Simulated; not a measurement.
Reaction (formal exchange of groups at a C–C bond): `C=CC(F)(F)F` + `C[SiH2]F` → `C=CC[SiH2]F` + trifluoromethane

Isolated molecules relaxed with PBE0-D4/def2-TZVP; ΔE leaves out vibrations. CCSD(T)/CBS is the MP2 limit (def2-TZVPP, def2-QZVPP) plus CCSD(T) − MP2 in def2-TZVPP, frozen cores. This one scheme is used for every species. DFT in def2-TZVPP. Each species was taken in one conformer, which may not be the lowest.

| level | ΔE (kcal/mol) |
| --- | --- |
| BLYP-D4 | 3.7 |
| CAM-B3LYP-D4 | 5.0 |
| BLYP | 4.6 |
| HF/CBS(def2) | 4.8 |

(1) What does CCSD(T)/CBS give? (An estimate is asked.)

Largest T1 diagnostic among the species: 0.012.

## Answers

(1) The calculation gave: +4.3 kcal/mol. The listed levels differ from it by -0.6, 0.7, 0.3, 0.5 kcal/mol.

In def2-TZVPP, CCSD(T) changes the Hartree–Fock value by −0.7 kcal/mol (the triples alone add −0.1 kcal/mol) and MP2 changes it by −1.9 kcal/mol. At CCSD(T), def2-SVP lies +0.9 kcal/mol from the extrapolated value and def2-TZVPP −0.2 kcal/mol.

CCSD(T)/CBS has its own doubt, a few kJ/mol and more with outer-core shells, so smaller differences from it don't rank the levels.

Wall times of runs on species here: PBE0-D4/def2-TZVP vibrational analysis (4 runs), 11 s to 1.7 min each. They ran on 2 to 4 threads of various AMD EPYC and Arm Neoverse processors, plus one NVIDIA H100 GPU for one of the runs. Shared hosts and GPUs; development build.
